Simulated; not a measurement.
Values are calculated unless marked as measured or tabulated.
Task: These are the eigenvalues of the occupied orbitals of an atom or ion with whole-number occupations (eV). Level of theory: non-relativistic Kohn-Sham, Slater X-alpha with alpha = 0.899, spin-polarised, spherical densities, point nucleus (a radial shooting solver on a logarithmic mesh with Libxc functionals).

1s up: -117231.4
1s down: -117231.4
2s up: -20687.00
2s down: -20686.91
2p up: -20082.79
2p down: -20082.74
3s up: -5351.771
3s down: -5350.979
3p up: -5047.762
3p down: -5047.021
3d up: -4475.962
3d down: -4475.389
4s up: -1404.147
4s down: -1403.686
4p up: -1259.149
4p down: -1258.673
4d up: -986.5165
4d down: -985.9969
4f up: -604.5788
4f down: -603.8815
5s up: -307.9228
5s down: -305.2313
5p up: -248.7502
5p down: -245.9902
5d up: -143.3362
5d down: -140.4632
6s up: -42.0074
6s down: -40.3366
6p up: -25.5978
6p down: -24.2944
5f up: -18.6685
5f down: -15.9519
7s up: -3.6996
7s down: -3.6120

Which element is it, and in what charge state? The configuration may be excited. Open shells, if any, are filled with parallel spins first.

Result: Z = 99, einsteinium, charge 0: Es in [Rn] 5f11 7s2. The list shows which subshells hold electrons but not how many an open one holds; the 1s level, -4308.2 hartree, gives Z - s = 92.8 by -(Z - s)^2/2, which with screening narrows Z to a few neighbours, and the depths of the outer levels then fix element, charge and occupations together.

Cost: the calculation behind this took 0.35 s (wall time) on one thread (processor not recorded).
